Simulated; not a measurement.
The numbers below are computed, except where a source is named.
Ionisation ladder of bromine, from Br22+ to Br34+. Each ion is in the ground configuration listed by NIST, and IE = E(next ion) - E(this ion), with E = 0 for the bare nucleus. Code: a radial shooting solver on a logarithmic mesh with Libxc functionals. Model: Dirac Kohn-Sham, relativistic LDA (MacDonald-Vosko exchange, VWN5 correlation), spin-unpolarised, spherical densities, finite nucleus; open shells fill j = l - 1/2 first; Fermi nuclear charge, rms radius 4.1629 fm.

species  configuration  E (hartree)  IE, Delta-SCF (eV)  -e(HOMO) (eV)   HOMO  <r> HOMO (bohr)  IE, NIST (eV)       kind  error (eV)
Br22+     [Ne] 3s2 3p1  -2299.70011              970.17         945.09  3p1/2            0.451            963  semi-emp.        +7.2
Br23+         [Ne] 3s2  -2264.04697              1071.4         1047.5  3s1/2            0.462           1071  semi-emp.        +0.8
Br24+         [Ne] 3s1  -2224.67430              1117.6         1095.1  3s1/2            0.458         1119.2  semi-emp.        -1.5
Br25+             [Ne]  -2183.60190              2728.7         2658.4  2p3/2            0.163           2731  semi-emp.        -2.7
Br26+     [He] 2s2 2p5  -2083.32549              2870.9         2799.4  2p3/2            0.161           2869  semi-emp.        +1.9
Br27+     [He] 2s2 2p4  -1977.82366              3015.3         2942.7  2p3/2            0.159           3021  semi-emp.        -5.7
Br28+     [He] 2s2 2p3  -1867.01203              3161.9         3088.3  2p3/2            0.157           3169  semi-emp.        -7.1
Br29+     [He] 2s2 2p2  -1750.81494              3367.2         3291.2  2p1/2            0.151           3361  semi-emp.        +6.2
Br30+     [He] 2s2 2p1  -1627.07257              3519.8         3443.4  2p1/2            0.149           3523  semi-emp.        -3.3
Br31+         [He] 2s2  -1497.72270              3734.2         3671.1  2s1/2            0.175           3735  semi-emp.        -0.8
Br32+         [He] 2s1  -1360.49299              3854.1         3796.5  2s1/2            0.174         3869.0     theory       -14.9
Br33+             [He]  -1218.85901             16324.2        16047.7  1s1/2           0.0425        16317.0     theory        +7.2
Br34+              1s1   -618.95534             16842.6        16597.0  1s1/2           0.0421        16937.1     theory       -94.5

Reference values: NIST Atomic Spectra Database (exp. = measured, semi-emp. = semi-empirical, theory = theoretical value adopted there). Errors are taken from the NIST values before rounding. The ionisation energy per charge of the ion left behind rises most, in proportion, at Br33+ ([He]), from 116.79 to 480.12 eV. Against the entries that are not theoretical the mean signed error is 0.0 % and the largest +0.7 %. Spin polarisation and multiplet splitting are left out, so open shells lie too high by an amount that depends on their filling.

Beside tabulated values, note that spin-unpolarised runs miss the spin-polarisation part of the exchange energy of open shells.

Time and hardware: 13 timed runs behind this needed 0.01 to 0.05 s of wall time each (median 0.03 s), on one thread (processor not recorded).
